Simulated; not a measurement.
Reactions of `O=CB(S)Cl`.

Program: an electronic-structure code. Geometries: PBE0-D4/def2-TZVP. ΔE: electronic, gas phase. CCSD(T)/CBS is the MP2 limit (def2-TZVPP, def2-QZVPP) plus CCSD(T) − MP2 in def2-TZVPP, frozen cores. This one scheme is used for every species. DFT in def2-TZVPP. For Ga outer-core shells are correlated without core-valence functions, which leaves a few kJ/mol of doubt a bond. Scalar relativity is left out up to krypton. One conformer a species, not always the lowest.

| reaction | PBE-D4 (kJ/mol) | PBE0-D4 (kJ/mol) | MP2/CBS(def2) (kJ/mol) | CCSD(T)/CBS(def2) (kJ/mol) |
| --- | --- | --- | --- | --- |
| `O=CB(S)Cl` + `C=N[SiH2]NC` → `CNB(S)C=O` + `C=N[SiH2]Cl` | -111 | -112 | -111 | -109 |
| `O=CB(S)Cl` + `COC(N)O` → `NB(S)Cl` + `COC(O)C=O` | -137 | -144 | -149 | -145 |
| `O=CB(S)Cl` + `OC=S` → `O=COC=S` + `SBCl` | -21 | -24 | -22 | -22 |
| `O=CB(S)Cl` + NH₃ → `NB(S)Cl` + `C=O` | -104 | -112 | -115 | -113 |
| `O=CB(S)Cl` + `[SH][GaH2]` → `O=C[S][GaH2]` + `SBCl` | -17 | -12 | -12 | -7 |

Largest T1 diagnostic: 0.018, for `O=COC=S`.

Wall-clock times of runs on species here: CCSD(T)/def2-TZVPP single point (14 runs), 1 s to 5.2 min each. They ran on 2 to 4 threads of various AMD EPYC, Arm Neoverse and Intel Xeon processors (where recorded), plus one NVIDIA H100 GPU for one of the runs. Some shared hosts and GPUs; development build.
